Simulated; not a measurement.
Isolated molecules relaxed with PBE0-D4/def2-TZVP; ΔE leaves out vibrations. CCSD(T)/CBS adds triple-zeta CCSD(T) − MP2 to the extrapolated MP2 energy (def2 sets, frozen cores). This one scheme is used for every species. DFT in def2-TZVPP. B3LYP here is the variant with VWN-RPA as its local correlation; programs differ in this. Each species was taken in one conformer, which may not be the lowest.

Consider the cleavage of the Si–B bond: `BB[SiH2]C` + `OCO` → `C[SiH2]OCO` + `BB`.

Question: Is it downhill or uphill in electronic energy at CCSD(T)/CBS, and by how much? (Best estimate.)

Answer: The calculation gave: Downhill: ΔE = -96.2 kJ/mol.

Question: What do these levels give: PBE-D4, r2SCAN-D4, ωB97X-V, B2PLYP, r2SCAN, B3LYP, MP2/def2-TZVPP, SCS-MP2/def2-TZVPP, CCSD/def2-TZVPP, CCSD(T)/def2-TZVPP, MP2/def2-QZVPP, SCS-MP2/def2-QZVPP? (An estimate is asked.)

Answer: Computed: PBE-D4 -70.8, r2SCAN-D4 -88.9, ωB97X-V -97.3, B2PLYP -100.1, r2SCAN -88.6, B3LYP -94.9, MP2/def2-TZVPP -103.5, SCS-MP2/def2-TZVPP -107.8, CCSD/def2-TZVPP -99.8, CCSD(T)/def2-TZVPP -96.3, MP2/def2-QZVPP -103.9, SCS-MP2/def2-QZVPP -108.0 kJ/mol.

Largest T1 diagnostic among the species: 0.013.

From PBE to PBE0 (25 % exact exchange), in def2-TZVPP and without D4, ΔE moves by −9.2 kJ/mol. In def2-TZVPP, CCSD(T) changes the Hartree–Fock value by +25.7 kJ/mol (the triples alone add +3.4 kJ/mol) and MP2 changes it by +18.5 kJ/mol.

Wall times of runs on species here (6 to 13 atoms): PBE-D4/def2-TZVPP single point (4 runs), 0.8 to 4 s each on 2 to 4 threads; PBE0-D4/def2-TZVP vibrational analysis (2 runs), 17 s to 3.5 min each on 2 threads. They ran on various AMD EPYC and Arm Neoverse processors. The hosts were shared, so the times are rough. The program was a development build.
